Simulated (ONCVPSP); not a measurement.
Logarithmic derivatives: Mo, ONCV

```json
{
 "Element": "molybdenum",
 "Generator": "ONCVPSP 4.0.1",
 "Type": "optimised norm-conserving Vanderbilt (ONCV)",
 "Functional": "PBEsol",
 "Relativity": "scalar-relativistic",
 "Frozen core": "[Kr]",
 "Valence charge": "6",
 "Reference configuration": "4d5 5p1",
 "Partial waves": "s scattering state at 0.45 Ha: rc 4.30 bohr, ncon 4, nbas 8, qcut 1.8 1/bohr, 3 projectors, debl 2.3 Ha; 5p: rc 4.00 bohr, ncon 4, nbas 7, qcut 1.7 1/bohr, 2 projectors, debl 3.7 Ha; 4d: rc 2.40 bohr, ncon 4, nbas 9, qcut 6 1/bohr, 1 projector",
 "Local potential": "polynomial inside 1.60 bohr (lpopt 5, dvloc0 0 Ha)",
 "Core correction": "Teter function fitted to the true core (icmod 2), fcfact 0.4"
}
```

In the s channel the program set the typed energies aside and used -0.184, 2.116, 4.416 Ha.

The phase is arctan(r·R′/R) of the radial function R(r), unwrapped; energies in Ha, scanned from -2 to 5 Ha. A pole is an energy at which the radial function vanishes at the test radius. The pseudo phase is shifted by a multiple of π to meet the all-electron one at the reference energy, and phase errors are pseudo minus all-electron; the curves can meet again beyond the range given. Levels narrower than the energy grid can be missing from the lists of poles. Where the grid stepped over a known ghost or core level, its pole and its step of π were put in at the level’s energy.

Q: For each channel, where are the poles, and over which energies does the pseudopotential scatter like the atom?

A:

```csv
channel,radius (bohr),reference energy (Ha),"poles, all-electron","poles, pseudo",unbroken range about the reference energy with phases within 0.05 rad,phase error 1 Ha above the reference energy (rad)
s,4.37,-0.18,"-0.03, 1.30, 3.37","0.01, 1.57, 3.48",-0.2 to 0.0,+2.275
p,4.07,-0.06,"-1.46, 0.33, 2.00, 4.49","0.16, 0.63, 3.30, 4.54",-1.5 to 0.1,-2.060
d,2.43,-0.19,"0.17, 3.69","0.17, 3.85",below 1.0,+0.028
```

Note: no bound ghost flagged but for a GHOST(-) flag that falls on a real empty level of the atom; GHOST(+) flagged for p at 5.3 eV, s at 57.5 eV, p at 91.6 eV, s at 147.4 eV.

Phases in the p channel:

```csv
E (Ha),all-electron,pseudo
-1.98,4.565,1.426
-1.80,4.556,1.417
-1.62,4.544,1.407
-1.44,1.399,1.394
-1.26,1.375,1.378
-1.08,1.352,1.356
-0.90,1.320,1.326
-0.72,1.272,1.278
-0.54,1.186,1.193
-0.36,0.984,0.991
-0.18,0.181,0.180
0.00,-1.113,-1.116
0.18,-1.449,-1.688
0.36,-1.590,-4.587
0.54,-1.702,-4.682
0.72,-1.869,-4.735
0.90,-2.426,-4.775
1.08,-4.032,-4.811
1.26,-4.441,-4.849
1.44,-4.567,-4.894
1.62,-4.631,-4.956
1.80,-4.674,-5.053
1.98,-4.708,-5.242
2.16,-4.740,-5.724
2.34,-4.775,-6.731
2.52,-4.820,-7.312
2.70,-4.894,-7.532
2.88,-5.076,-7.641
3.06,-6.091,-7.714
3.24,-7.426,-7.795
3.42,-7.648,-10.616
3.60,-7.728,-10.869
3.78,-7.771,-10.910
3.96,-7.799,-10.935
4.14,-7.821,-10.954
4.32,-7.839,-10.973
4.50,-7.855,-10.991
4.68,-7.871,-11.013
4.86,-7.888,-11.043
```

The ONCVPSP run behind this needed 3.6 s on one thread (processor not recorded).
